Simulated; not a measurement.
Species: Rf4+. Configuration: [Rn] 5f13.75 6f0.25 (fractional occupations, a model configuration).

Method: scalar-relativistic Kohn-Sham, r2SCAN, spin-unpolarised, spherical densities, finite nucleus; meta-GGA in the generalised Kohn-Sham scheme; Fermi nuclear charge, rms radius 5.95 fm (estimated from 0.836 A^(1/3) + 0.57 fm); computed with a radial shooting solver on a logarithmic mesh with Libxc functionals.

Energy parts (hartree):
total: -38462.5024
kinetic: 48110.5937
electron-nucleus: -99859.3370
Hartree: 13877.5693
exchange-correlation: -591.3284

Orbitals (lengths in bohr, moments of r in powers of bohr):
| orbital | occ. | eigenvalue (hartree) | <1/r> | <r> |
|---|---|---|---|---|
| 1s | 2 | -5800.913 | 156.3 | 0.01124 |
| 2s | 2 | -1142.699 | 36.95 | 0.04711 |
| 2p | 6 | -900.5952 | 28.36 | 0.04576 |
| 3s | 2 | -301.2431 | 13.41 | 0.1221 |
| 3p | 6 | -235.6536 | 11.06 | 0.1294 |
| 3d | 10 | -189.2245 | 10.07 | 0.1187 |
| 4s | 2 | -83.56235 | 5.874 | 0.2614 |
| 4p | 6 | -62.20991 | 4.971 | 0.2872 |
| 4d | 10 | -44.42614 | 4.470 | 0.2967 |
| 4f | 14 | -26.94194 | 4.122 | 0.2851 |
| 5s | 2 | -21.00275 | 2.727 | 0.5271 |
| 5p | 6 | -14.11942 | 2.294 | 0.6007 |
| 5d | 10 | -7.89288 | 1.940 | 0.6882 |
| 6s | 2 | -4.41151 | 1.178 | 1.137 |
| 6p | 6 | -2.73876 | 0.9170 | 1.410 |
| 5f | 13.75 | -2.18375 | 1.426 | 0.9218 |
| 6d | 0 | -1.35566 | 0.6365 | 1.984 |
| 7s | 0 | -1.32120 | 0.4927 | 2.596 |
| 7p | 0 | -0.96295 | 0.3779 | 3.315 |
| 6f | 0.25 | -0.59823 | 0.3040 | 3.958 |

The highest occupied level is 6f at -16.279 eV. The configuration is held as typed, so some empty levels lie below it. The density falls to 0.001 e/bohr^3 at r = 3.22 bohr. Summed over all electrons, <r^2> = 46.31 bohr^2, which gives a Langevin (diamagnetic) susceptibility term of -36.7 x 10^-6 cm^3/mol.

Time and hardware: the run behind this took 0.15 s of wall time on one thread (processor not recorded).
